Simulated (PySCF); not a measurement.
Match each property card to its molecule.

Structures:
1. `COc1cnncn1`
2. `C=C[C@@H]1P[C@H]1C=C`
3. `FC=[Se]`
4. `CC(=S)[C@H]1C[BH2-][N+](C)(C)C1`
5. `C1CCCSC1`
6. `C=C=CC#N`

Card P (geometry PBE0-D3(BJ)/def2-SVP):
* Rotational constants A, B, C: 3.997, 3.009, 1.914 GHz
* 13C chemical shifts (computed TMS as zero) by class (GIAO B97-2/pcSseg-2): 35.8 (2 C), 31.6 (2 C), 30.3 (1 C) ppm
* Isotropic shieldings of nuclei other than C and H, by class (GIAO B97-2/pcSseg-2): 494 (1 S) ppm
* HOMO energy (B97-2/pcSseg-2): -5.97 eV
* Point group: Cs
* Dipole moment (B97-2/pcSseg-2): 1.87 D

Card Q (geometry GFN2-xTB):
* Rotational constants A, B, C: 5.649, 1.687, 1.310 GHz
* Static isotropic polarisability (wB97X-D/def2-SVPD): 69.5 au
* Lowest triplet excitation (Tamm–Dancoff) (TDA wB97X-D/def2-SVPD): 2.90 eV
* HOMO energy (wB97X-D/def2-SVPD): -8.88 eV
* Lowest singlet excitation (TDDFT wB97X-D/def2-SVPD): 3.57 eV (348 nm, f = 0.003)
* Isotropic shieldings of nuclei other than C and H, by class (GIAO PBE0/pcSseg-1): -220 (1 N), -132 (1 N), -14 (1 N), 204 (1 O) ppm
* Point group: Cs

Card R (geometry PBE0-D3(BJ)/def2-SVP):
* Rotational constants A, B, C: 2.318, 0.614, 0.592 GHz
* Dipole moment (HF/pcSseg-1): 5.64 D
* Point group: C1
* 13C chemical shifts (computed TMS as zero) by class (GIAO HF/pcSseg-1): 291.8 (1 C), 59.2 (1 C), 55.8 (1 C), 47.1 (1 C), 43.5 (1 C), 33.7 (1 C), 19.1 (1 C) ppm
* Isotropic shieldings of nuclei other than C and H, by class (GIAO HF/pcSseg-1): 118 (1 B), 218 (1 N), -283 (1 S) ppm
* HOMO energy (HF/pcSseg-1): -8.90 eV

Card S (geometry PBE0-D3(BJ)/def2-SVP):
* Rotational constants A, B, C: 69.893, 3.981, 3.766 GHz
* Point group: Cs
* Dipole moment (PBE0-D3(BJ)/def2-SVP): 1.37 D

Card T (geometry GFN2-xTB):
* Rotational constants A, B, C: 3.401, 1.358, 1.053 GHz
* Static isotropic polarisability (wB97X-D/def2-SVPD): 102.4 au
* Isotropic shieldings of nuclei other than C and H, by class (GIAO PBE0/pcSseg-1): 571 (1 P) ppm
* Strongest line among the 8 lowest singlet transitions (TDDFT wB97X-D/def2-SVPD): S1 at 5.83 eV (213 nm, f = 0.392)
* Lowest triplet excitation (Tamm–Dancoff) (TDA wB97X-D/def2-SVPD): 4.14 eV

Card U (geometry PBE0-D3(BJ)/def2-SVP):
- Rotational constants A, B, C: 25.852, 2.679, 2.470 GHz
- Static isotropic polarisability (B3LYP/def2-SVPD): 56.3 au
- Lowest triplet excitation (Tamm–Dancoff) (TDA B3LYP/def2-SVPD): 3.91 eV
- HOMO energy (B3LYP/def2-SVPD): -8.02 eV
- Lowest singlet excitation (TDDFT B3LYP/def2-SVPD): 5.39 eV (230 nm, f = 0.000)
- Isotropic shieldings of nuclei other than C and H, by class (GIAO KT2/pcSseg-2): -43 (1 N) ppm
- 13C chemical shifts (computed TMS as zero) by class (GIAO KT2/pcSseg-2): 224.7 (1 C), 108.6 (1 C), 77.9 (1 C), 67.8 (1 C) ppm

Each SMILES stands for a single optimised conformer of the isolated species, non-relativistic unless stated; the electronic structure was computed with PySCF and density fitting. NMR classes are plain means over equivalent atoms (diastereotopic ones count apart unless rotation or inversion swaps them), as if these changed places fast.

Problem. Which card belongs to which structure?

Solution. P = 5, Q = 1, R = 4, S = 3, T = 2, U = 6. What ties each card to its structure:
- 1 (card Q), C4H5N3O, monoisotopic mass 111.0 u, 8 heavy atoms: an asymmetric top with C = 1.310 GHz; polarisability 69.5 au for 58 electrons.
- 2 (card T), C6H9P, monoisotopic mass 112.0 u, 7 heavy atoms: an asymmetric top with C = 1.053 GHz; polarisability 102.4 au for 60 electrons.
- 3 (card S), CHFSe, monoisotopic mass 111.9 u, 3 heavy atoms: an asymmetric top with C = 3.766 GHz, the highest such constant on the cards; dipole 1.37 D.
- 4 (card R), C7H16BNS, monoisotopic mass 157.1 u, 10 heavy atoms: 7 C in 7 classes; point group C1; the least shielded carbon (291.8 ppm) is a thiocarbonyl carbon; an asymmetric top with C = 0.592 GHz, the lowest such constant on the cards; dipole 5.64 D.
- 5 (card P), C5H10S, monoisotopic mass 102.1 u, 6 heavy atoms: 5 C in 3 classes; the least shielded carbon (35.8 ppm) is an sp3 carbon bound to sulfur; an asymmetric top with C = 1.914 GHz; dipole 1.87 D.
- 6 (card U), C4H3N, monoisotopic mass 65.0 u, 5 heavy atoms: 4 C in 4 classes; the least shielded carbon (224.7 ppm) is a central carbon of cumulated double bonds; an asymmetric top with C = 2.470 GHz; polarisability 56.3 au for 34 electrons.

Wall-clock times: KT2/pcSseg-2 NMR shielding (8 atoms), 16 s; TDDFT B3LYP/def2-SVPD (8 atoms), 20 s; PBE0-D3(BJ)/def2-SVP geometry optimisation (4 runs, 4 to 26 atoms), 6.7 s to 3.1 min each; HF/pcSseg-1 NMR shielding (26 atoms), 25 s; PBE0/pcSseg-1 NMR shielding (2 runs, 13 to 16 atoms), 38 to 64 s each; TDDFT wB97X-D/def2-SVPD (2 runs, 13 to 16 atoms), 37 to 96 s each; B97-2/pcSseg-2 NMR shielding (16 atoms), 87 s. They ran on one thread of various Arm Neoverse and Intel Xeon processors (where recorded). This isn't a like-for-like benchmark. Some hosts were shared with other jobs.
